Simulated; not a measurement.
Results of a calculation; reference values are marked as such.
Species: the mendelevium ion Md76+. Configuration: [Ar] 3d7 (the NIST ground configuration). Level of theory: scalar-relativistic Kohn-Sham, PBE, spin-polarised, spherical densities, finite nucleus; open shells are filled with parallel spins first (spin-orbit coupling, left out, can overturn this in heavy ions); Fermi nuclear charge, rms radius 5.89 fm (estimated from 0.836 A^(1/3) + 0.57 fm) (a radial shooting solver on a logarithmic mesh with Libxc functionals).

Unscreened Slater integrals over Kohn-Sham orbitals (eV). They are taken over the spin-up orbitals.

integral,value
"F0(3d,3d)",210.43
"F2(3d,3d)",108.54
"F4(3d,3d)",70.164
"F0(3d,3p)",196.93
"F2(3d,3p)",94.539
"G1(3d,3p)",101.80
"G3(3d,3p)",67.949
"F0(3d,3s)",201.27
"G2(3d,3s)",85.798
"F0(3p,3p)",189.47
"F2(3p,3p)",94.043
"F0(3p,3s)",192.65
"G1(3p,3s)",125.41
"F0(3s,3s)",196.46

Derived for the open shells (J is the average intra-shell exchange parameter used in DFT+U). 3d: Racah B = F2/49 - 5 F4/441 = 1.420 eV, C = 35 F4/441 = 5.569 eV, C/B = 3.92, F4/F2 = 0.646, J = (F2 + F4)/14 = 12.76 eV.

Time and hardware: the run behind this took 0.13 s of wall time on one thread (processor not recorded).
